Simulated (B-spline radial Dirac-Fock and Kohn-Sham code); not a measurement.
## Photoemission from Th at 1200 eV, detector at θ = 60°, φ = 180°

System: the Th atom, 1s2 2s2 2p6 3s2 3p6 3d10 4s2 4p6 4d10 4f14 5s2 5p6 5d10 6s2 6p6 6d2 7s2. These are calculated numbers from a radial atomic solver; the model is Dirac-Hartree-Slater photoionisation with a Latter tail; cross sections with all multipoles, angular parameters from the dipole term and its interference with E2. Thresholds are tabulated edges, those marked * orbital energies of the model. For linearly polarised light dσ/dΩ = σ/(4π) [1 + β P₂(cos θ) + (δ + γ cos²θ) sin θ cos φ], with θ from the polarisation vector and φ the angle between the beam and the projection of the electron momentum on the plane normal to the polarisation. The dipole factor is 1 + βP₂ and the non-dipole term is the rest of the bracket. Open shells are filled statistically over j.

The run's input, task.json:

```json
{"items": [{
  "Z": 90,
  "q": 0,
  "cfg": [[1, 0, 2], [2, 0, 2], [2, 1, 6], [3, 0, 2], [3, 1, 6], [3, 2, 10], [4, 0, 2], [4, 1, 6], [4, 2, 10], [4, 3, 14], [5, 0, 2], [5, 1, 6], [5, 2, 10], [6, 0, 2], [6, 1, 6], [6, 2, 2], [7, 0, 2]],
  "A": 232,
  "rrms": 5.7848,
  "do": "xps",
  "hv": [60.6, 67.7, 67.8, 80, 100, 114.0, 129.0, 158.0, 167.0, 214.0, 300, 414.0, 600, 628.0, 746.0, 851.0, 1200.0, 1210.0, 2000, 2170.0, 2690.0, 2984.4, 3010.0, 3810.0, 6000, 8047.8, 9880.0, 10400.0, 11800.0, 13300.0],
  "edges": {"K": 109651.0, "L1": 20472.0, "L2": 19693.0, "L3": 16300.0, "M1": 5182.0, "M2": 4830.0, "M3": 4046.0, "M4": 3491.0, "M5": 3332.0, "N1": 1330.0, "N2": 1168.0, "N3": 966.4, "N4": 712.1, "N5": 675.2, "N6": 342.4, "N7": 333.1, "O1": 290.0, "O2": 229.0, "O3": 182.0, "O4": 92.5, "O5": 85.4}
}]}
```

Launch: `python xray2_run.py task.json out`

| subshell | threshold (eV) | σ (kb) | β | γ | δ | dipole factor | non-dipole term | dσ/dΩ (kb/sr) |
| --- | --- | --- | --- | --- | --- | --- | --- | --- |
| 4p1/2 | 1168.0 | 26.2 | -0.73 | -0.58 | 0.229 | 1.091 | -0.073 | 2.12 |
| 4p3/2 | 966.4 | 133 | 0.43 | 0.11 | 0.131 | 0.947 | -0.137 | 8.60 |
| 4d3/2 | 712.1 | 186 | 0.37 | 0.18 | 0.099 | 0.954 | -0.125 | 12.2 |
| 4d5/2 | 675.2 | 290 | 0.71 | 0.22 | 0.069 | 0.911 | -0.108 | 18.5 |
| 4f5/2 | 342.4 | 433 | 0.85 | 0.00 | 0.043 | 0.894 | -0.038 | 29.5 |
| 4f7/2 | 333.1 | 556 | 0.87 | 0.01 | 0.044 | 0.891 | -0.040 | 37.6 |
| 5s | 290.0 | 13.0 | 1.65 | 0.63 | 0.001 | 0.793 | -0.137 | 0.679 |
| 5p1/2 | 229.0 | 11.2 | 1.27 | 0.57 | 0.008 | 0.842 | -0.130 | 0.635 |
| 5p3/2 | 182.0 | 38.2 | 1.24 | 0.33 | 0.009 | 0.845 | -0.080 | 2.33 |
| 5d3/2 | 92.50 | 40.0 | 0.97 | 0.12 | 0.002 | 0.879 | -0.027 | 2.71 |
| 5d5/2 | 85.40 | 59.6 | 1.20 | 0.08 | 0.002 | 0.849 | -0.019 | 3.94 |
| 6s | 50.02* | 3.05 | 1.69 | 0.58 | 0.001 | 0.789 | -0.125 | 0.161 |
| 6p1/2 | 32.99* | 2.31 | 1.37 | 0.54 | -0.002 | 0.828 | -0.115 | 0.131 |
| 6p3/2 | 24.46* | 6.95 | 1.31 | 0.31 | 0.002 | 0.836 | -0.069 | 0.424 |
| 6d3/2 | 5.19* | 0.731 | 1.03 | 0.10 | -0.001 | 0.872 | -0.021 | 0.0495 |
| 6d5/2 | 4.57* | 1.02 | 1.25 | 0.07 | 0.000 | 0.844 | -0.014 | 0.0671 |
| 7s | 5.73* | 0.363 | 1.69 | 0.57 | 0.000 | 0.789 | -0.123 | 0.0192 |
